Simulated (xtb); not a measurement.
Intended: C2H9N2 (SMILES NCC[NH3+]), charge +1, singlet, at a GFN2-xTB geometry, GFN2-xTB (xtb).

Input for xtb:
```
$ xtb mol.xyz --gfn 2 --chrg 1 --uhf 0 --json

# file mol.xyz
13

N     1.80377605    0.40669877    0.41079244
C     0.55525961    0.53578980   -0.30341136
C    -0.37188673   -0.57391230    0.21204955
N    -1.78540787   -0.35062301   -0.21229831
H     2.34747377   -0.38485303    0.08846894
H     2.37583945    1.23615333    0.32453696
H     0.12800891    1.51067895   -0.04940094
H     0.64176341    0.47195667
H    -0.03979645   -1.54436968   -0.15816924
H    -0.31610495   -0.58094099    1.30137567
H    -2.39829861   -1.09756326    0.13845438
H    -2.11999881    0.55092376    0.15401811
H    -1.84770119   -0.32578111   -1.23895708
```

It wrote (shortened):

```
########################################################################
[ERROR] Program stopped due to fatal error
-2- reading geometry input 'mol.xyz' failed
-1- Error: Could not parse coordinates from xyz file
  --> mol.xyz:10:31
   |
10 | H     0.64176341    0.47195667
   |                               ^ expected real value
   |
########################################################################
```

What went wrong, and how is it mended?

The z coordinate of atom 8 was lost. The program stops before any SCF cycle: `-1- Error: Could not parse coordinates from xyz file`. Mend: give three coordinates.
```diff
-H     0.64176341    0.47195667
+H      0.64176341     0.47195667    -1.40161486
```
The mended run converges to -14.25293 Eh.
